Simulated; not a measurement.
Program: an electronic-structure code.

Input file:

```yaml
crystal:
  periodic: [false, false, false]
  atoms:
    - { symbol: Ti, position_ang: [-0.078231, -0.268631, -0.071102] }
    - { symbol: F, position_ang: [-0.225425, -0.226215, 1.697882] }
    - { symbol: O, position_ang: [1.648886, -0.460139, -0.546687] }
    - { symbol: H, position_ang: [2.117407, -1.285825, -0.761995] }
    - { symbol: O, position_ang: [-0.690659, 1.274275, -0.778576] }
    - { symbol: H, position_ang: [-1.615409, 1.479814, -1.004293] }
    - { symbol: O, position_ang: [-1.058843, -1.658509, -0.619143] }
    - { symbol: H, position_ang: [-1.60133, -2.343214, -0.193623] }
    - { symbol: P, position_ang: [2.031033, 2.860692, 1.602572] }
    - { symbol: H, position_ang: [2.68161, 1.845065, 0.814767] }
    - { symbol: H, position_ang: [0.996574, 3.033036, 0.61351] }
    - { symbol: H, position_ang: [1.254887, 1.876253, 2.313086] }
basis:
  gaussian: { orbitals: def2-SVP }
hamiltonian:
  xc: pbe
neb:
  order_check: false
  images: 5
  f_tol: 0.03
  max_iterations: 8
  initial_path: linear
  final_atoms:
    - { symbol: Ti, position_ang: [0.10932391, 0.39510568, -0.57681222] }
    - { symbol: F, position_ang: [1.12051277, -1.10540781, 1.93243307] }
    - { symbol: O, position_ang: [1.52685541, -0.66414948, -0.85384682] }
    - { symbol: H, position_ang: [1.76355395, -1.18988802, -0.05596009] }
    - { symbol: O, position_ang: [-0.42968938, 1.25181695, -2.05694798] }
    - { symbol: H, position_ang: [-1.32752311, 1.561463, -2.27566529] }
    - { symbol: O, position_ang: [-1.16914556, -0.31883314, 0.44917232] }
    - { symbol: H, position_ang: [-0.84356823, -0.88917718, 1.18064649] }
    - { symbol: P, position_ang: [1.13823493, 1.79891757, 1.23113139] }
    - { symbol: H, position_ang: [2.1236484, 2.60111925, 0.57011042] }
    - { symbol: H, position_ang: [0.17704864, 2.82589603, 1.50276354] }
    - { symbol: H, position_ang: [1.27124826, -0.14026086, 2.01937318] }
  spring: -5.0
```

Run as:

```bash
$ dft run input.yaml --threads 4 --pin off --max-ram 5120MiB --backend cpu --events-out ev --progress --plain --runs-dir out
```

What does the program answer?

The input was rejected before any iteration.

```
Error: invalid value for `neb.spring`: must be finite and > 0; got -5 eV/Å²
```

The PBE/def2-SVP path search behind this (12 atoms in its input) lasted 0.02 s of wall time on 4 threads of Arm Neoverse V2. The host was shared, so the time is rough. The program was a development build.
